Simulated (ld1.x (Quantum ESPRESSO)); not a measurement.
## curium (Cm): excitation energies, all-electron against ultrasoft

- Element: Cm (Z = 96)
- Generator: ld1.x (Quantum ESPRESSO) 7.5
- Type: ultrasoft
- Functional: PBE
- Relativity: scalar-relativistic
- Frozen core: [Xe] 4f14 5d10
- Valence charge: 18
- Reference configuration: 5f7 6s2 6p6 6d1 7s2 7p0
- Partial waves: 6s (bound): rcut 1.75, rcutus 2.00 bohr; 7s (bound): rcut 1.75, rcutus 2.00 bohr; 6p (bound): rcut 2.40, rcutus 2.55 bohr; 7p (bound, empty): rcut 2.40, rcutus 2.55 bohr; 6d (bound): rcut 1.90, rcutus 2.50 bohr; 6d channel at 0.4 Ry: rcut 1.90, rcutus 2.50 bohr; 5f (bound): rcut 1.45, rcutus 1.75 bohr; 5f channel at 2.35 Ry: rcut 1.45, rcutus 1.75 bohr
- Local potential: all-electron potential smoothed inside 2.50 bohr (lloc = -2)
- Core correction: Bessel-smoothed model core inside 0.85 bohr
- Augmentation charge: built from norm-conserving waves at rcut, not smoothed further

Energies are relative to the spin-unpolarised reference configuration 5f7 6s2 6p6 6d1 7s2 7p0; without spin polarisation the order of configurations can differ from experiment. Not all tests gave a result: test run stopped at test 6 of 7 (negative rho). The frozen-core shift is the all-electron ΔE with the core orbitals held at their reference shape minus the fully relaxed ΔE.

```
  valence configuration  charge  ΔE all-electron (eV)  error AE − PS (meV)  frozen-core shift (meV)
5f7 6s2 6p6 6d1 7s1 7p0      +1                 7.141                 +871                     +4.2
5f7 6s2 6p6 6d1 7s0 7p0      +2                19.973                +2369                      +11
5f7 6s2 6p6 6d0 7s0 7p0      +3                38.710                +2404                      +19
5f8 6s2 6p6 6d0 7s1 7p0      +1                 3.012                 +879                      +95
5f6 6s2 6p6 6d1 7s2 7p0      +1                12.560                -1416                      -22
```

Levels in the configuration 5f6 6s2 6p6 6d1 7s2 7p0:

```csv
level,all-electron (eV),pseudo (eV)
5f,-18.647,-20.229
6s,-67.408,-68.992
6p,-36.307,-37.801
6d,-9.899,-10.854
7s,-11.165,-9.988
```

These tests converged, but a pseudo level misses the all-electron one widely, so the file describes the atom poorly there or has found another state: 5f7 6s2 6p6 6d0 7s0 7p0: empty 7s by 2.5 eV. A variational frozen-core shift is positive and of second order in the change. This column holds negative values, so the frozen-core run of ld1.x carries numerical noise or an error of first order here, and the column gives no more than the rough size of the effect.

A Bessel basis up to 400 Ry misses an occupied level by 0.83 Ry, so cutoffs and ghosts were not judged. The potential misses its own reference levels by up to 1.2 eV, so it is not fit for use.

The calculation behind this needed 3.9 s (wall time) on one thread (processor not recorded).
